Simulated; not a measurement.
Task: Species: Sg III. Configuration: [Rn] 5f13.5 6d1 7s1 7p2.5 (fractional occupations, a model configuration). All-electron calculation, scalar-relativistic Kohn-Sham, r2SCAN, spin-unpolarised, spherical densities, finite nucleus; meta-GGA in the generalised Kohn-Sham scheme; Fermi nuclear charge, rms radius 5.97 fm (estimated from 0.836 A^(1/3) + 0.57 fm). Program: a radial shooting solver on a logarithmic mesh with Libxc functionals. Some entries of the table are withheld. Estimate them.

orbital  occ.  eigenvalue (eV)  r(max) (bohr)
1s          2        -165902.6       0.006074
2s          2        -32953.16        0.03812
2p          6        -25688.63        0.03432
3s          2        -8729.467         0.1093
3p          6        -6768.653         0.1160
3d         10        -5430.731        0.09582
4s          2        -2441.218         0.2424
4p          6              (1)         0.2664
4d         10        -1291.346         0.2690
4f         14        -794.7513         0.2286
5s          2        -617.3932         0.4887
5p          6        -410.4651         0.5520
5d         10        -228.9821         0.6100
6s          2        -122.7426         0.9972
6p          6         -70.1611            (2)
5f       13.5         -61.6575         0.6999
6d          1         -27.6066          1.581
7s          1         -26.8828          2.302
7p        2.5              (3)          2.960

Result: 
(1) 4p eigenvalue (eV): -1803.632
(2) 6p r(max) (bohr): 1.203
(3) 7p eigenvalue (eV): -16.7741

Run time: the calculation behind this took 0.27 s (wall time) on one thread (processor not recorded).
